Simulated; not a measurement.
Computed with an electronic-structure code on PBE0-D4/def2-TZVP structures; ΔE is electronic, products minus reactants. CCSD(T)/CBS adds triple-zeta CCSD(T) − MP2 to the extrapolated MP2 energy (def2 sets, frozen cores). Functionals use def2-TZVPP. For Ge, Se outer-core shells are correlated without core-valence functions, which leaves a few kJ/mol of doubt a bond. Scalar relativity is left out up to krypton. Each species was taken in one conformer, which may not be the lowest.

Reaction (formal exchange of groups at a Ge–Se bond): `O=C[Se][GeH3]` + `OC1BN1` → `OC1N[B]1[GeH3]` + `O=C[SeH]`

```json
{"level": "r2SCAN-D4", "ΔE (kcal/mol)": "13.4"}
{"level": "ωB97X-V", "ΔE (kcal/mol)": "13.9"}
{"level": "B2PLYP", "ΔE (kcal/mol)": "14.1"}
{"level": "PBE0", "ΔE (kcal/mol)": "13.0"}
{"level": "MP2/def2-TZVPP", "ΔE (kcal/mol)": "14.6"}
{"level": "SCS-MP2/def2-TZVPP", "ΔE (kcal/mol)": "14.2"}
{"level": "HF/def2-QZVPP", "ΔE (kcal/mol)": "16.3"}
{"level": "MP2/CBS(def2)", "ΔE (kcal/mol)": "15.3"}
```

(1) What does CCSD(T)/CBS give? (An estimate is asked.)

Largest T1 diagnostic among the species: 0.015.

## Answers

(1) Computed: +13.7 kcal/mol. The listed levels differ from it by -0.3, 0.2, 0.4, -0.7, 0.9, 0.5, 2.6, 1.6 kcal/mol.

The D4 term adds +0.8 kcal/mol with B3LYP and +0.3 kcal/mol with PBE0; it sums over pairs of atoms, weighted by their polarisabilities, and B3LYP, whose exchange is more repulsive, gets the larger term. From PBE to PBE0 (25 % exact exchange), in def2-TZVPP and without D4, ΔE moves by +1.0 kcal/mol.

B3LYP here is the variant with VWN-RPA as its local correlation; programs differ in this.

CCSD(T)/CBS has its own doubt, a few kJ/mol and more with outer-core shells, so smaller differences from it don't rank the levels.

Wall times of runs on species here (5 to 11 atoms): PBE0-D4/def2-TZVPP single point (4 runs), 1.7 to 3.3 s each; wB97X-V/def2-TZVPP single point (4 runs), 5.5 to 8.5 s each; PBE0-D4/def2-TZVP relaxation (4 runs), 15 to 42 s each; CCSD(T)/def2-TZVPP single point (4 runs), 33 s to 3.7 min each. They ran on 2 to 4 threads of Arm Neoverse N1 or Arm Neoverse V2. The hosts were shared, and the program was a development build.
